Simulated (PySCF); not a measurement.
## AtCl: mean field, correlation and small terms against distance

State: ¹Σ⁺, singlet, closed shell. RHF-based CCSD(T) in PySCF 2.14 with At cc-pVTZ-PP with ECP60, Cl cc-pV(T+d)Z and At cc-pVQZ-PP with ECP60, Cl cc-pV(Q+d)Z (frozen core orbitals: 14; scalar-relativistic core potentials). Correlation energies are extrapolated as n⁻³ (n = 3, 4), Hartree–Fock as (n+1)·exp(−9√n). CV is the change on freezing 5 orbitals instead, in At cc-pwCVTZ-PP with ECP60, Cl cc-pwCVTZ. All energies in eV from At + Cl.

```csv
R (Å),HF/CBS,CCSD corr.,(T),CV,total
2.1316,0.092,-1.322,-0.1538,-0.0979,-1.481
2.2285,-0.485,-1.326,-0.1615,-0.0668,-2.040
2.3254,-0.753,-1.335,-0.1706,-0.0439,-2.302
2.4223,-0.807,-1.347,-0.1812,-0.0270,-2.363
2.5192,-0.718,-1.365,-0.1937,-0.0146,-2.291
2.6403,-0.476,-1.396,-0.2123,-0.0036,-2.087
2.7614,-0.149,-1.435,-0.2351,0.0036,-1.816
```

A fit to the total gives Re = 2.4116 Å, De = 2.364 eV, ωe = 364.6 cm⁻¹, Be = 0.09669 cm⁻¹ (masses 209.9871 and 34.9689 u).

**Question.** At R = 2.4223 Å the CCSD correlation energy is -0.339011 hartree in the smaller basis and -0.375194 in the larger. Extrapolate it.

**Answer.** (4³·E4 − 3³·E3)/(4³ − 3³) = -0.40160 hartree; the larger basis holds 93.4 % of it.

The T1 diagnostic is 0.009. The open-shell atoms are computed with UHF. Spin–orbit coupling, excitations beyond (T) and corrections to the Born–Oppenheimer picture are left out, and spin–orbit coupling matters for open p, d or f shells this heavy.
